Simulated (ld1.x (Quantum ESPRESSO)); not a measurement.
**Building the TM potential for Np (PBE, scalar-relativistic).**

ld1.x (Quantum ESPRESSO) 7.5 input, shortened:

```
&input
   title='Np', zed=93., rel=1, dft='PBE', iswitch=3,
   config='[Rn] 5f3.5 6d1.5 7s2 7p0'
 /
 &inputp
   pseudotype=2, tm=.true., lloc=-1, rcloc=1.95,
   nlcc=.true., rcore=1.15
 /
4
6S  1  0   2.00   0.00  1.75  1.75  0.0
6P  2  1   6.00   0.00  2.32  2.32  0.0
6D  3  2   1.50   0.00  2.55  2.55  0.0
5F  4  3   3.50   0.00  1.30  1.30  0.0
 &test
   configts(1)='5f3.5 6s2 6p6 6d1.5 7s2 7p0'
 /
```

Occupied shells without a wave of their own: 7s. They enter only through the test configuration that unscreens the potential, and ld1.x also counts them in the model core charge.

All-electron outer shells of the reference configuration (PBE, scalar-relativistic, ld1.x):

```
shell  level (eV)  outermost node (bohr)  outermost maximum (bohr)
   5p     -219.66                   0.40                      0.69
   5d     -106.83                   0.42                      0.78
   6s      -51.40                   0.76                      1.31
   6p      -25.07                   0.87                      1.58
   5f       -5.85                   0.43                      1.00
   7s       -4.50                   1.70                      3.38
   6d       -2.67                   1.04                      2.29
   7p       -1.18                   2.15                      4.79
```

(1) Estimate the cutoffs (Ry, on a coarse ladder) from which the occupation-weighted sum of valence levels, in a spherical-Bessel basis at the reference potential, stays within 10 and 1 mRy of its value at 400 Ry.

(2) Does the potential have ghost states?

(3) Which valence shell sets the plane-wave cutoff?

(4) Tests: 5f4 6s2 6p6 6d1 7s2 7p0; 5f4 6s2 6p6 6d1 7s1 7p0; 5f4 6s2 6p6 6d1 7s0 7p0; 5f5 6s2 6p6 6d0 7s2 7p0; 5f4 6s2 6p5 6d1 7s2 7p0; 5f4 6s2 6p6 6d1 7s1.5 7p0; 5f4 6s2 6p6 6d1 7s0 7p2. Which has the largest error in its energy relative to the reference configuration, and how large is it?

Results:

(1) 120 Ry and 140 Ry.

(2) No extra level below or beside the all-electron valence levels (s, p, d, f tested).

(3) 5f: its level needs 140 Ry to come within 1 mRy, against 70 Ry for 6s.

(4) 5f4 6s2 6p6 6d1 7s0 7p0, with -1459 meV (all-electron minus pseudo) on +17.75 eV.

ld1.x takes every shell without a wave as core, so the model core holds the 7s electrons as well and exchange and correlation see them twice. This cancels in the reference configuration, but the file is broken for other ones, and its errors say nothing about a proper core correction.

The run behind this took 3.1 s of wall time on one thread (processor not recorded).
